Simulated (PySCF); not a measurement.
C₂H₇N₂, charge -1, singlet, geometry from GFN2-xTB (a state made from the parent by changing its charge) (in this run its highest filled SCF level lies above zero, so its values depend strongly on the basis, on diffuse functions most of all). Base run: CCSD(T)/STO-3G (PySCF).

Here is a job for PySCF.
```python
from pyscf import gto, scf, cc

mol = gto.M(
    atom='''
N     1.877070   -0.297817   -0.499735
C     0.764301   -0.217393    0.291070
C    -0.626770    0.088241   -0.416341
N    -1.734822    0.159882    0.543081
H     1.993302    0.608525   -0.992569
H     0.757062    0.610784    1.161908
H     0.632076   -1.172630    0.830951
H    -0.848648   -0.707914   -1.134506
H    -0.508440    1.029011   -0.982221
H    -1.369361    0.612816    1.381755
H    -2.476910    0.759864    0.182884
''',
    basis='sto-3g',
    charge=-1,
    spin=0,
    verbose=4,
)

mf = scf.RHF(mol)
mf.kernel()

mycc = cc.CCSD(mf)
mycc.kernel()
et = mycc.ccsd_t()
print('E(CCSD(T)) = %.10f' % (mycc.e_tot + et))
```

Variants of this job, named by their change:

```json
[
 {"change": "base", "ΔE vs base (kcal/mol)": "0.000", "MP2 correlation (Eh)": "-0.18851", "CC correlation without the perturbative part (Eh)": "-0.24698", "basis functions": "27"},
 {"change": "frozen = 4", "ΔE vs base (kcal/mol)": "0.75", "MP2 correlation (Eh)": "-0.18718", "CC correlation without the perturbative part (Eh)": "-0.24582", "basis functions": "27"},
 {"change": "frozen = 5", "ΔE vs base (kcal/mol)": "16.40", "MP2 correlation (Eh)": "-0.16843", "CC correlation without the perturbative part (Eh)": "-0.22100", "basis functions": "27"},
 {"change": "cc.iterative_damping = 0.8", "ΔE vs base (kcal/mol)": "0.000", "MP2 correlation (Eh)": "-0.18851", "CC correlation without the perturbative part (Eh)": "-0.24698", "basis functions": "27"},
 {"change": "cc.level_shift = 0.2", "ΔE vs base (kcal/mol)": "0.000", "MP2 correlation (Eh)": "-0.18851", "CC correlation without the perturbative part (Eh)": "-0.24698", "basis functions": "27"},
 {"change": "frozen = 3", "ΔE vs base (kcal/mol)": "0.477", "MP2 correlation (Eh)": "-0.18765", "CC correlation without the perturbative part (Eh)": "-0.24623", "basis functions": "27"},
 {"change": "density fitting = JK and correlation", "ΔE vs base (kcal/mol)": "-0.279", "MP2 correlation (Eh)": "-0.18845", "CC correlation without the perturbative part (Eh)": "-0.24693", "basis functions": "27"},
 {"change": "cc.conv_tol = 1e-5", "ΔE vs base (kcal/mol)": "0.000", "MP2 correlation (Eh)": "-0.18851", "CC correlation without the perturbative part (Eh)": "-0.24698", "basis functions": "27"},
 {"change": "cc.diis_space = 3", "ΔE vs base (kcal/mol)": "0.000", "MP2 correlation (Eh)": "-0.18851", "CC correlation without the perturbative part (Eh)": "-0.24698", "basis functions": "27"},
 {"change": "cc.diis_space = 10", "ΔE vs base (kcal/mol)": "0.000", "MP2 correlation (Eh)": "-0.18851", "CC correlation without the perturbative part (Eh)": "-0.24698", "basis functions": "27"}
]
```
